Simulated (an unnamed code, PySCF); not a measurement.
Process, species as SMILES: C=CCC(C)(C)C [4,4-dimethylpent-1-ene] -> [CH3] (CH3) + C=CC[C](C)C (the C-C bond at the site shown breaks; other sites are not compared here)
Structures are relaxed separately at B3LYP-D3(BJ)/def2-TZVP in the unnamed code, one conformer each, not searched for the lowest. Frequencies are from the unnamed code or PySCF.

Quantity: bond dissociation energy (0 K, with B3LYP-D3(BJ) harmonic zero-point energies), in eV. Cores are frozen in the correlated levels unless marked. Open shells are spin-unrestricted. Spin-orbit coupling is left out. No relativistic terms. Basis-set limits of correlation are two-point, X^-3; Hartree-Fock from the larger set. The bracket is a focal-point correction in the basis named.

RI-MP2/CBS(cc-pVTZ,cc-pVQZ)+[CCSD(T)-MP2]/cc-pVTZ (unnamed code) gives 3.73 eV.

Q: Another calculation gave 3.19 eV. Which level was it?
(A) PBE0/def2-TZVPD (unnamed code)
(B) wB97M-V/def2-TZVPD (unnamed code)
(C) r2SCAN/def2-TZVPD (unnamed code)
(D) SVWN5/def2-TZVPD (unnamed code)

A: C, r2SCAN/def2-TZVPD (unnamed code). The others give 3.37 (PBE0), 3.68 (wB97M-V), 4.25 (SVWN5) eV.
